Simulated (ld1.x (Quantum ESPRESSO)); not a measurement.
Results of a calculation; reference values are marked as such.
## Pseudopotentials across the periodic table

Generated with ld1.x 7.5 (TM, RRKJ, ultrasoft, PAW), atompaw 4.2 or ONCVPSP 4.0.1. The cutoff is in Ry: for ld1.x and atompaw files where the sum of valence levels is converged to 10 mRy in a Bessel basis, for ONCV files where the hardest occupied wave has 1 mHa per electron of residual kinetic energy. The error is the largest all-electron minus pseudo excitation energy over each file’s own four to seven test configurations (ionisations up to +4, promotions, holes and added fractions of an electron), all of which were solved. The labels leave out finer settings (local radius, basis sizes, second energies), which also bear on the numbers. Spin-polarised tests are not counted. The rows are a selection from randomly drawn settings: files with unsolved tests, undetermined cutoffs or missed reference levels are left out.

A true bound ghost makes a file unfit for plane-wave use even where its test errors are small: the radial tests pick states by their node count and pass the ghost by.

| element | potential | cutoff (Ry) | largest error (meV) | bound ghosts |
| --- | --- | --- | --- | --- |
| F | PAW, PBE, non-relativistic, rc 0.85/1.70 (sp), local smoothed, core correction yes, reference 2s2 2p5 | 30 | -44 | none |
| S | TM, PBE, non-relativistic, rc 1.45/1.55 (sp), local s, core correction no, reference 3s2 3p4 | 40 | +67 | none |
| Ge | ultrasoft, PBEsol, fully relativistic, rc 1.75/2.40 (sp), local smoothed, core correction yes, reference 4s2 4p2 | 10 | -333 | none |
| Zr | ultrasoft, PBEsol, scalar-relativistic, rc 3.40/3.20/2.40 (spd), local smoothed, core correction yes, reference 4d2 5s1.5 5p0 | 15 | -121 | none |
| Lu | RRKJ, PBE, scalar-relativistic, rc 2.55/3.45/2.25 (spd), local s, core correction yes, reference 5d1 6s2 6p0 | 18 | -98 | none |
| Bi | ultrasoft, PBEsol, fully relativistic, rc 2.00/2.50/1.45 (spd), local smoothed, core correction yes, reference 5d10 6s1 6p4 | 70 | -91 | s |

Task: Fill in the row for Rn: TM, PBEsol, scalar-relativistic, rc 1.70/2.00 (sp), local s, core correction no, reference 6s2 6p4.

Result: cutoff 35 Ry, largest error -44 meV, bound ghosts: d.

Task: Fill in the row for Pb: TM, revPBE, scalar-relativistic, rc 1.85/2.25/1.90 (spd), local s, core correction yes, reference 5d10 6s1.5 6p2.5.

Result: cutoff 50 Ry, largest error -172 meV, bound ghosts: none.

Time and hardware: 8 timed runs behind this took 1.1 to 4.5 s of wall time each (median 1.8 s), on one thread (processor not recorded).
